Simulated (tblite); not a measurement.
Q: Give a GFN2-xTB geometry of `[CH2]CCC#CC#CC` [radical]. (Doublet state.)

A: 
```xyz
17
C8H9 angstrom
C     -3.4828   -1.9275   -0.3940
C     -2.0870   -1.5099   -0.2411
C     -1.9756    0.0276    0.0373
C     -0.6003    0.4201    0.1977
C      0.5731    0.6788    0.3241
C      1.8794    1.0145    0.4840
C      3.0413    1.3057    0.6328
C      4.4285    1.6549    0.8180
H     -4.0782   -2.1645    0.4669
H     -3.9824   -1.8207   -1.3379
H     -1.6152   -2.0271    0.5980
H     -1.5164   -1.7159   -1.1504
H     -2.4222    0.5740   -0.7982
H     -2.5355    0.2660    0.9462
H      5.0672    0.8216    0.5224
H      4.6177    1.8892    1.8663
H      4.6814    2.5252    0.2111
```

Orientation and origin are arbitrary. Atoms count from 1 in this order. The C–C distances run from 1.207 Å (C6≡C7, drawn triple) to 1.566 Å (C2–C3, drawn single), a spread of 0.359 Å. The 8 heavy atoms lie in one plane (0.011 Å rms). C1 (carbon bonded to C and 2 H) is almost planar (angles 120.5°, 120.5° and 118.0°, sum 359.0°, 0.07 Å off the plane of its three neighbours).

Bonds between heavy atoms (Å): C1–C2 1.465, C2–C3 1.566, C3–C4 1.439, C4≡C5 1.208, C5–C6 1.358, C6≡C7 1.207, C7–C8 1.442.

Structure optimised with GFN2-xTB, isolated species. This method treats the open shell by occupation alone, without spin polarisation.

Point group: near Cs, missed by 0.36 Å at most; the miss may be what the optimiser left on a soft mode. Its lowest GFN2-xTB frequency is 8 cm⁻¹, too small to tell a flat minimum from a shallow saddle. Torsions: H–C1–C2–C3 -85° and 83°, C1–C2–C3–C4 179°. 3 starts were optimised and ended at 0.00, 0.00 and 0.71 kcal/mol (GFN2-xTB); the lowest of these is shown.

One conformer stands for the species.

The numbers are calculated, not measured.

Wall times with 17 atoms in the input: GFN2-xTB harmonic vibrations run, 0.43 s; GFN2-xTB geometry optimisation, 0.61 s. They ran on one thread of Arm Neoverse V2. This isn't a like-for-like benchmark. The hosts were shared, so the times are rough.
